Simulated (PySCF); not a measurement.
## How good is the calculation?

Molfile (atoms numbered from 1):
```
C3H2F6O
     RDKit          3D

 12 11  0  0  0  0  0  0  0  0999 V2000
   -0.3985    1.4733   -0.6245 O   0  0  0  0  0  0  0  0  0  0  0  0
   -0.0781    0.4336    0.2344 C   0  0  0  0  0  0  0  0  0  0  0  0
   -1.0116   -0.7829    0.0393 C   0  0  0  0  0  0  0  0  0  0  0  0
   -0.9068   -1.6534    1.0431 F   0  0  0  0  0  0  0  0  0  0  0  0
   -2.2845   -0.3518    0.0259 F   0  0  0  0  0  0  0  0  0  0  0  0
   -0.8081   -1.4378   -1.0965 F   0  0  0  0  0  0  0  0  0  0  0  0
    1.3878    0.0526   -0.0519 C   0  0  0  0  0  0  0  0  0  0  0  0
    1.7512   -1.0239    0.6535 F   0  0  0  0  0  0  0  0  0  0  0  0
    1.6099   -0.2113   -1.3316 F   0  0  0  0  0  0  0  0  0  0  0  0
    2.2015    1.0448    0.3062 F   0  0  0  0  0  0  0  0  0  0  0  0
   -1.3234    1.7386   -0.5243 H   0  0  0  0  0  0  0  0  0  0  0  0
   -0.1382    0.7175    1.3004 H   0  0  0  0  0  0  0  0  0  0  0  0
  1  2  1  0
  2  3  1  0
  3  4  1  0
  3  5  1  0
  3  6  1  0
  2  7  1  0
  7  8  1  0
  7  9  1  0
  7 10  1  0
  1 11  1  0
  2 12  1  0
M  END
```

Measured values that the calculation should reproduce: δ ¹⁹F F4/F5/F6/F8/F9/F10 -75.1 ppm (measured; G. Saielli, R. Bini, A. Bagno, Computational 19F NMR. 2. Organic compounds, RSC Adv. 2014, ESI (exp. from Berger-Braun-Kalinowski 1994 and Everett 1995)).
δ ¹⁷O O1 -8.5 ppm (measured; liquid, neat, 295 K; 17O NMR survey of organic solvents and oxofluorinated compounds, PMC5915748).

Fast rotation and ring inversion assumed for equivalent nuclei, a single conformation, no solvent, non-relativistic Hamiltonian. Coordinates at the GFN2-xTB level; NMR shieldings at PBE0/pcSseg-1/GIAO; PySCF 2.14.

Question: What does the calculation give, and how does it compare?

Answer: 
Reference values: measured (G. Saielli, R. Bini, A. Bagno, Computational 19F NMR. 2. Organic compounds, RSC Adv. 2014, ESI (exp. from Berger-Braun-Kalinowski 1994 and Everett 1995)).
| atoms | quantity | reference | computed | computed, scaled |
| --- | --- | --- | --- | --- |
| F4/F5/F6/F8/F9/F10 | δ ¹⁹F vs CFCl3 | -75.1 | -90.8 | -75.5 |

Reference values: measured (liquid, neat, 295 K; 17O NMR survey of organic solvents and oxofluorinated compounds, PMC5915748).
```tsv
atoms	quantity	reference	computed	computed, scaled
O1	δ ¹⁷O vs D2O (external)	-8.5	–	-14.4
```

Computed shifts are σ(ref) − σ with the named reference compound (TMS for H and C) calculated as an isolated molecule at the same level. The measured values may be among those fitted. Shieldings were converted by a linear fit to measured shifts: ¹⁷O (scatter 10.7 ppm rms, 12.2 ppm with the 3 outliers that the fit left out vs liquid water, solution or neat liquid); ¹⁹F (scatter 6.0 ppm rms, 7.0 ppm with the 5 outliers that the fit left out vs CFCl3, solution or neat liquid, with a term for F on sp3 carbon). Occasional misses reach two or three times the rms, and more in compound classes unlike the fitted ones.

The PBE0/pcSseg-1 NMR shielding run behind this (12 atoms in its input) took 21 s of wall time on one thread (processor not recorded).
